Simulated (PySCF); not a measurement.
mesitylene (C$_{9}$H$_{12}$), singlet, at a GFN2-xTB geometry. Base run: MP2/6-31G run with PySCF.

Here is a job for PySCF.
```python
from pyscf import gto, scf, mp

mol = gto.M(
    atom='''
C    -2.439771   -1.555189   -0.098722
C    -1.177081   -0.748580   -0.034602
C    -1.220282    0.637063   -0.092220
C    -0.057334    1.393426   -0.055782
C    -0.121339    2.891327   -0.092035
C     1.163357    0.740886    0.041100
C     1.234089   -0.643767    0.100287
C     2.561394   -1.337193    0.181112
C     0.056652   -1.376848    0.060699
H    -2.335947   -2.483557    0.458506
H    -3.280285   -0.993932    0.303091
H    -2.667527   -1.808292   -1.134967
H    -2.176590    1.136532   -0.165310
H    -0.214666    3.284481    0.921099
H    -0.982495    3.229456   -0.664086
H     0.781409    3.308154   -0.532772
H     2.075194    1.321311    0.072557
H     3.297086   -0.711069    0.680820
H     2.475296   -2.278927    0.718532
H     2.929432   -1.554536   -0.822404
H     0.100980   -2.456366    0.105905
''',
    basis='6-31g',
    charge=0,
    spin=0,
    verbose=4,
)

mf = scf.RHF(mol)
mf.kernel()

pt = mp.MP2(mf, frozen=9)
pt.kernel()
print('E(MP2) = %.10f' % pt.e_tot)
mf.analyze()
```

Each row names what was changed in the base input (with any setting that the change needs).

```csv
change,basis functions,E (Eh),MP2 correlation (Eh),SCF-reference HOMO (eV),SCF-reference HOMO-LUMO gap (eV),SCF-reference dipole (D)
base,105,-348.48126,-0.79376,-8.52,12.71,0.05
basis = STO-3G,[?],[?],[?],[?],[?],0.03
basis = pcseg-0,105,-347.65746,-0.80380,-8.78,12.71,0.05
basis = 3-21G,105,-346.67741,-0.79645,-8.62,12.87,0.05
basis = 6-31G*,150,-348.95551,-1.14307,-8.46,12.63,0.03
basis = def2-SV(P),150,-348.65854,-1.13023,-8.66,12.48,0.04
```

Q: What belongs in the gaps?

A: 
- basis = STO-3G, basis functions: 57
- basis = STO-3G, E (Eh): -344.14070
- basis = STO-3G, MP2 correlation (Eh): -0.49846
- basis = STO-3G, SCF-reference HOMO (eV): -7.11
- basis = STO-3G, SCF-reference HOMO-LUMO gap (eV): 14.64

Totals compare only among sets that treat the same electrons; sets with core potentials leave the core out.
